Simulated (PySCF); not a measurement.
Computed magnetic data of one metal complex (SC-NEVPT2 in the d shell, PySCF, with spin-orbit coupling):

```
T / K  χT / cm³ K mol⁻¹  μeff / μB
    2             4.525       6.02
    5             4.553       6.03
   10             4.599       6.06
   20             4.691       6.12
   30             4.783       6.18
   50             4.949       6.29
   75             5.095       6.38
  100             5.174       6.43
  150             5.217       6.46
  200             5.184       6.44
  250             5.121       6.40
  300             5.048       6.35
```

Powder magnetisation at 2 K: 1.71 μB at 0.5 T, 2.48 μB at 1 T, 2.89 μB at 2 T, 2.98 μB at 3 T, 3.04 μB at 5 T, 3.08 μB at 7 T.

Which of these complexes, all computed at model or optimised geometries, gave the data?
A. [CrF3]- (d4, trigonal planar)
B. [Fe(NCH)6]2+ (d6, octahedral)
C. [Fe(NCSe)4]2- (d6, tetrahedral)
D. Fe(CN)2 (d6, linear)

D. Fe(CN)2 (d6, linear) has NEVPT2: 2S+1 = 5, 6.35 μB at 300 K, 6.06 μB at 10 K, 3.08 μB at 7 T. The others: [Fe(NCH)6]2+ (d6, octahedral) has NEVPT2: 2S+1 = 5, 5.67 μB at 300 K, 5.08 μB at 10 K, 3.64 μB at 7 T; [Fe(NCSe)4]2- (d6, tetrahedral) has NEVPT2: 2S+1 = 5, 5.15 μB at 300 K, 4.77 μB at 10 K, 2.71 μB at 7 T; [CrF3]- (d4, trigonal planar) has NEVPT2: 2S+1 = 5, 4.47 μB at 300 K, 2.47 μB at 10 K, 1.25 μB at 7 T.

On Fe(CN)2: The geometry is a model, and the complex may not exist in this form.

Run times: 4 timed runs behind this (inputs of 4 to 19 atoms) took 8 s to 1.7 min of wall time each, on one thread of Arm Neoverse V1 or Arm Neoverse V2. The hosts were shared, so the times are rough.
